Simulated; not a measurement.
Computed with an electronic-structure code on PBE0-D4/def2-TZVP structures; ΔE is electronic, products minus reactants. CCSD(T)/CBS adds triple-zeta CCSD(T) − MP2 to the extrapolated MP2 energy (def2 sets, frozen cores). Elements past krypton have def2 core potentials. For Br, Sn outer-core shells are correlated without core-valence functions, which leaves a few kJ/mol of doubt a bond. Scalar relativity is left out up to krypton. Each species was taken in one conformer, which may not be the lowest.

Reaction (formal exchange of groups at the Sn–Br bond): `[Br][Sn][Br]` + `CCCC=O` → `[CH3][Sn][Br]` + `O=CCCBr`

`[Br][Sn][Br]`:

Z-matrix (Å, degrees):
```
Sn
Br 1 2.519
Br 1 2.519 2 99.3
```

`CCCC=O`:

Z-matrix (Å, degrees):
```
C
C 1 1.520
H 1 1.091 2 111.1
H 1 1.092 2 111.1 3 -119.9
H 1 1.094 2 111.1 3 120.4
C 2 1.518 1 113.0 3 -60.9
H 2 1.094 1 109.7 3 177.5
H 2 1.094 1 109.6 3 60.6
C 6 1.499 2 115.1 1 72.5
H 6 1.099 2 111.7 1 -167.1
H 6 1.099 2 111.8 1 -50.3
O 9 1.201 6 125.2 2 5.7
H 9 1.113 6 114.6 2 -175.4
```

`[CH3][Sn][Br]`:

```xyz
6

C    -0.713    0.004   -0.027
Sn    1.003    1.141    0.685
Br    2.702   -0.530   -0.185
H    -0.692   -0.997    0.412
H    -0.643   -0.110   -1.112
H    -1.657    0.492    0.226
```

`O=CCCBr`:

Z-matrix (Å, degrees):
```
C
C 1 1.507
C 1 1.507 2 113.2
H 1 1.091 2 109.2 3 125.9
H 1 1.100 2 106.4 3 -118.6
O 2 1.197 1 124.2 3 -150.1
H 2 1.113 1 115.0 3 31.6
Br 3 1.947 1 111.1 2 63.7
H 3 1.087 1 112.3 2 -177.6
H 3 1.089 1 112.1 2 -54.3
```

```
        species  CCSD(T)/CBS(def2) energy (Eh)
 `[Br][Sn][Br]`                    -5360.78051
       `CCCC=O`                     -232.19033
`[CH3][Sn][Br]`                    -2827.25518
      `O=CCCBr`                    -2765.64441
```

Problem. Work out ΔE.

Solution. ΔE = (-2827.25518) + (-2765.64441) − (-5360.78051) − (-232.19033) = 0.07125 Eh = +187.1 kJ/mol.

Largest T1 diagnostic among the species: 0.012.

In def2-TZVPP, CCSD(T) changes the Hartree–Fock value by −22.4 kJ/mol (the triples alone add −2.1 kJ/mol) and MP2 changes it by −19.1 kJ/mol.

Wall-clock times of runs on species here (3 to 13 atoms): PBE0-D4/def2-TZVPP single point (4 runs), 1.6 to 11 s each; PBE0-D4/def2-TZVP relaxation (4 runs), 12 s to 4.2 min each; PBE0-D4/def2-TZVP vibrational analysis (2 runs), 14 to 57 s each; CCSD(T)/def2-TZVPP single point (4 runs), 7 s to 3.9 min each. They ran on 2 to 4 threads of Arm Neoverse V1 or Intel Xeon at 2.8 GHz (where recorded). Some hosts were shared, and the program was a development build.
